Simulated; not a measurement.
Reaction (formal exchange of groups at a B–C bond): `CB([SiH3])Cl` + `OCF` → `OC(F)B([SiH3])Cl` + CH₄

Calculated with an electronic-structure code (gas phase, PBE0-D4/def2-TZVP geometries, no zero-point term in ΔE). CBS: MP2 limit from def2 TZ/QZ plus the TZ coupled-cluster correction, frozen cores. This one scheme is used for every species. One conformer a species, not always the lowest.

```tsv
species	MP2/def2-QZVPP energy (Eh)
`CB([SiH3])Cl`	-815.22040
`OCF`	-214.73403
`OC(F)B([SiH3])Cl`	-989.52104
CH₄	-40.42633
```

Question: Work out ΔE.

Answer: ΔE = (-989.52104) + (-40.42633) − (-815.22040) − (-214.73403) = 0.00706 Eh = +0.19 eV. CCSD(T)/CBS gives +0.17 eV.

Largest T1 diagnostic among the species: 0.014.

The D4 term adds −0.04 eV with B3LYP and −0.02 eV with PBE0; it sums over pairs of atoms, weighted by their polarisabilities, and B3LYP, whose exchange is more repulsive, gets the larger term. From PBE to PBE0 (25 % exact exchange), in def2-TZVPP and without D4, ΔE moves by +0.05 eV.

B3LYP here is the variant with VWN-RPA as its local correlation; programs differ in this.

Wall-clock times of runs on species here (5 to 11 atoms): PBE0-D4/def2-TZVPP single point (4 runs), 0.25 to 6.5 s each; PBE0-D4/def2-TZVP relaxation (4 runs), 0.85 s to 4.2 min each. They ran on 2 to 4 threads of Arm Neoverse V1 (where recorded). Some hosts were shared, so the times are rough. The program was a development build.
